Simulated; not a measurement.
Reactions of AsH6NSi, SMILES `[SiH3]N[AsH2]`.

Isolated molecules relaxed with PBE0-D4/def2-TZVP; ΔE leaves out vibrations. CBS: MP2 limit from def2 TZ/QZ plus the TZ coupled-cluster correction, frozen cores. This one scheme is used for every species, atoms too. Functionals use def2-TZVPP. Open shells (•) are unrestricted, without spin–orbit coupling. Spin–orbit coupling would lower the free atoms: a little for Si. For As, Se outer-core shells are correlated without core-valence functions, so the limit isn't a true one: a few kJ/mol of doubt a bond, and 10 to 20 or more in all where bonds break to atoms. Scalar relativity is left out up to krypton. One conformer a species, not always the lowest.

```tsv
reaction	ωB97X-V (kJ/mol)	HF/CBS(def2) (kJ/mol)	CCSD/CBS(def2) (kJ/mol)
`[SiH3]N[AsH2]` + `O[SiH3]` → `[SiH3]O[AsH2]` + `N[SiH3]`	-4	-10	-1
`[SiH3]N[AsH2]` + `CCO` → `OCC[AsH2]` + `N[SiH3]`	6	16	3
`[SiH3]N[AsH2]` → As• + 6 H• + N• + Si•	2623	1784	2555
`[SiH3]N[AsH2]` + H₂O → `O[AsH2]` + `N[SiH3]`	2	-3	9
`[SiH3]N[AsH2]` → `[AsH2]`• + `[NH][SiH3]`•	318	183	313
`[SiH3]N[AsH2]` + `OBCCO` → `OBC[SiH3]` + `OCN[AsH2]`	42	56	47
`[SiH3]N[AsH2]` + CH₃SH → `CS[AsH2]` + `N[SiH3]`	-43	-39	-45
`[SiH3]N[AsH2]` + H₂ → `[AsH3]` + `N[SiH3]`	-50	-66	-54
`[SiH3]N[AsH2]` + `C[SeH]` → `C[Se][AsH2]` + `N[SiH3]`	-60	-59	-64
`[SiH3]N[AsH2]` + `C#C[SiH2]CO` → `OC[SiH2][AsH2]` + `C#CN[SiH3]`	24	34	30
```

Q: Give the CCSD(T)/CBS values in the same order. (Estimate.)

A: the program gave: -1, 2, 2588, 10, 325, 44, -47, -49, -65, 31 kJ/mol.

Largest T1 diagnostic: 0.015, for `[NH][SiH3]`•.

Wall times of runs on species here (2 to 12 atoms): PBE0-D4/def2-TZVPP single point (22 runs), 0.05 to 4.1 s each; wB97X-V/def2-TZVPP single point (22 runs), 0.15 to 13 s each; CCSD(T)/def2-TZVPP single point (22 runs), 0.1 s to 3.9 min each; PBE0-D4/def2-TZVP vibrational analysis (20 runs), 0.15 s to 3.4 min each. They ran on 2 to 4 threads of various AMD EPYC, Arm Neoverse and Intel Xeon processors (where recorded). Some hosts were shared with other jobs. The program was a development build.
